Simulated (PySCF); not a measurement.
## ²⁹Si chemical shifts

Equivalent nuclei averaged, gas phase, single conformer, no relativistic terms. Coordinates at the GFN2-xTB level; shieldings: GIAO PBE0/pcSseg-1; PySCF.

Shieldings were converted by a linear fit to measured shifts: ²⁹Si (scatter 8.9 ppm rms, 25.8 ppm with the 6 outliers that the fit left out vs TMS, solution or neat liquid). A few per cent of atoms miss by over 2 rms, more outside the fitted compound classes.

Q: Give the ²⁹Si shifts of `CN[C@@H]1C=C[C@@H](C#N)[SiH2]1`, `C=NC[SiH2]n1cccc1`.

A: 
| compound | environment | δ (ppm) |
| --- | --- | --- |
| CN[C@@H]1C=C[C@@H](C#N)[SiH2]1 | silicon bonded to 2 C, 2 H, in a 5-membered ring | -30.9 |
| C=NC[SiH2]n1cccc1 | silicon bonded to C, N, 2 H | -25.9 |

Q: Match the shifts -27.6, -65.1, -80.5 ppm to `CCO[Si@@H](O)C[C@H](C)F`, `[SiH3]c1ccnn1C1CC1`, `CCc1nnccc1[SiH3]`.

A: -27.6: CCO[Si@@H](O)C[C@H](C)F (silicon bonded to C, 2 O, H); -65.1: CCc1nnccc1[SiH3] (silicon bonded to C, 3 H); -80.5: [SiH3]c1ccnn1C1CC1 (silicon bonded to C, 3 H).

Run times: 5 timed runs behind this (PBE0/pcSseg-1 NMR shielding; inputs of 19 to 22 atoms) took 41 to 99 s of wall time each (median 54 s), on one thread of various Arm Neoverse and Intel Xeon processors (where recorded). Some hosts were shared with other jobs.
